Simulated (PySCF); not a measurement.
Someone meant to run MP2/STO-3G in PySCF on trisilane (H8Si3), singlet, geometry from GFN2-xTB.

Input for PySCF:
```python
from pyscf import gto, scf, mp

mol = gto.Mole()
mol.atom = '''
Si    1.84434748    0.77811444   -0.03231500
Si    0.16416537   -0.81270586   -0.09228709
Si   -1.99843538   -0.01529745    0.11893695
H     3.19901703    0.23312390   -0.14758428
H     1.82297215    0.92443068   -0.19502793
H     1.81606434    1.54371778    1.21735150
H     0.41379658   -1.82450880    0.94977864
H     0.27643206   -1.59248980   -1.33779706
H    -2.32028977    0.95246609   -0.93389650
H    -2.19373438    0.68155636    1.39358787
H    -3.03421581   -1.04897755    0.05493974
'''
mol.basis = 'sto-3g'
mol.charge = 0
mol.spin = 0
mol.verbose = 4
mol.build()

mf = scf.RHF(mol)
mf.kernel()

pt = mp.MP2(mf)
pt.kernel()
print('E(MP2) = %.10f' % pt.e_tot)
```

The log (banner, timings and long lists left out):

```
PySCF version 2.14.0

[INPUT] verbose = 4
[INPUT] num. atoms = 11
[INPUT] num. electrons = 50
[INPUT] charge = 0
[INPUT] spin (= nelec alpha-beta = 2S) = 0
[INPUT] symmetry False subgroup None
[INPUT] Mole.unit = angstrom
[INPUT] Symbol           X                Y                Z      unit          X                Y                Z       unit  Magmom
[INPUT]  1 Si     1.844347480000   0.778114440000  -0.032315000000 AA    3.485311615732   1.470423185169  -0.061066499715 Bohr   0.0
[INPUT]  2 Si     0.164165370000  -0.812705860000  -0.092287090000 AA    0.310227588438  -1.535791495229  -0.174397324933 Bohr   0.0
[INPUT]  3 Si    -1.998435380000  -0.015297450000   0.118936950000 AA   -3.776495545841  -0.028907990904   0.224758261591 Bohr   0.0
[INPUT]  4 H      3.199017030000   0.233123900000  -0.147584280000 AA    6.045266054520   0.440540324090  -0.278893869491 Bohr   0.0
[INPUT]  5 H      1.822972150000   0.924430680000  -0.195027930000 AA    3.444918096210   1.746920806345  -0.368549374341 Bohr   0.0
[INPUT]  6 H      1.816064340000   1.543717780000   1.217351500000 AA    3.431864227189   2.917203817822   2.300460932328 Bohr   0.0
[INPUT]  7 H      0.413796580000  -1.824508800000   0.949778640000 AA    0.781962207482  -3.447821943859   1.794821508562 Bohr   0.0
[INPUT]  8 H      0.276432060000  -1.592489800000  -1.337797060000 AA    0.522380885449  -3.009369578163  -2.528070053648 Bohr   0.0
[INPUT]  9 H     -2.320289770000   0.952466090000  -0.933896500000 AA   -4.384712194930   1.799900053035  -1.764808613690 Bohr   0.0
[INPUT] 10 H     -2.193734380000   0.681556360000   1.393587870000 AA   -4.145557168243   1.287954858855   2.633499404816 Bohr   0.0
[INPUT] 11 H     -3.034215810000  -1.048977550000   0.054939740000 AA   -5.733836883725  -1.982280280317   0.103821061955 Bohr   0.0

nuclear repulsion = 223.673023646741
number of shells = 23
number of NR pGTOs = 105
number of NR cGTOs = 35
basis = sto-3g
ecp = {}

******** <class 'pyscf.scf.hf.RHF'> ********
method = RHF
initial guess = minao
damping factor = 0
level_shift factor = 0
DIIS = <class 'pyscf.scf.diis.CDIIS'>
diis_start_cycle = 1
diis_space = 8
diis_damp = 0
SCF conv_tol = 1e-09
SCF conv_tol_grad = None
SCF max_cycles = 50
direct_scf = True
direct_scf_tol = 1e-13
Set gradient conv threshold to 3.16228e-05
Initial guess from minao.
init E= -853.008646942437
  HOMO = -0.245364877178491  LUMO = 0.181357381252918  gap/eV = 11.61170
cycle= 1 E= -849.960516586494  delta_E= 3.05  |g|= 0.284  |ddm|= 3.92
  HOMO = -0.316341921144736  LUMO = 0.315964796676243  gap/eV = 17.20594
cycle= 2 E= -849.975862718307  delta_E= -0.0153  |g|= 0.038  |ddm|= 0.597
  HOMO = -0.309553406335354  LUMO = 0.324759572222016  gap/eV = 17.26054
cycle= 3 E= -849.976586627677  delta_E= -0.000724  |g|= 0.00722  |ddm|= 0.0895
  HOMO = -0.312091522096442  LUMO = 0.32457431208441  gap/eV = 17.32456
cycle= 4 E= -849.976621003172  delta_E= -3.44e-05  |g|= 0.00116  |ddm|= 0.0235
  HOMO = -0.311809144530246  LUMO = 0.324676390588426  gap/eV = 17.31965
cycle= 5 E= -849.976621906176  delta_E= -9.03e-07  |g|= 0.000214  |ddm|= 0.00378
  HOMO = -0.311789350467968  LUMO = 0.324739013381693  gap/eV = 17.32082
cycle= 6 E= -849.976621946827  delta_E= -4.07e-08  |g|= 3.18e-05  |ddm|= 0.000888
  HOMO = -0.311799282550104  LUMO = 0.324725323796549  gap/eV = 17.32072
cycle= 7 E= -849.976621947713  delta_E= -8.85e-10  |g|= 6.15e-06  |ddm|= 0.000116
  HOMO = -0.311798038515974  LUMO = 0.32472646078825  gap/eV = 17.32071
Extra cycle  E= -849.976621947744  delta_E= -3.09e-11  |g|= 2.16e-06  |ddm|= 1.74e-05
converged SCF energy = -849.976621947744

******** <class 'pyscf.mp.mp2.RMP2'> ********
nocc = 25, nmo = 35
E(RMP2) = -850.10105763755  E_corr = -0.12443568980628
E(SCS-RMP2) = -850.118319781517  E_corr = -0.141697833773454
E_corr(same-spin) = -0.00879806999317169
E_corr(oppo-spin) = -0.115637619813108
E(MP2) = -850.1010576375
```

Q: Find the mistake and give the fix.

A: Atom 5 was placed far too close to atom 1. The run ends without an error, but with the wrong result: -850.10106 Eh against -861.61710 Eh for the correct input (11.52 Eh). Signs: nuclear repulsion 223.67 Eh in place of 193.84 Eh; MP2 correlation energy -0.1244 Eh in place of -0.1287 Eh. Mend: move it back to a bonding distance.
```diff
 mol.atom = '''
-Si    1.84434748    0.77811444   -0.03231500
-Si    0.16416537   -0.81270586   -0.09228709
-Si   -1.99843538   -0.01529745    0.11893695
-H     3.19901703    0.23312390   -0.14758428
-H     1.82297215    0.92443068   -0.19502793
-H     1.81606434    1.54371778    1.21735150
-H     0.41379658   -1.82450880    0.94977864
-H     0.27643206   -1.59248980   -1.33779706
-H    -2.32028977    0.95246609   -0.93389650
-H    -2.19373438    0.68155636    1.39358787
-H    -3.03421581   -1.04897755    0.05493974
+    Si    1.844347    0.778114   -0.032315
+    Si    0.164165   -0.812706   -0.092287
+    Si   -1.998435   -0.015297    0.118937
+    H     3.199017    0.233124   -0.147584
+    H     1.701845    1.753556   -1.117068
+    H     1.816064    1.543718    1.217351
+    H     0.413797   -1.824509    0.949779
+    H     0.276432   -1.592490   -1.337797
+    H    -2.320290    0.952466   -0.933897
+    H    -2.193734    0.681556    1.393588
+    H    -3.034216   -1.048978    0.054940
 '''
```
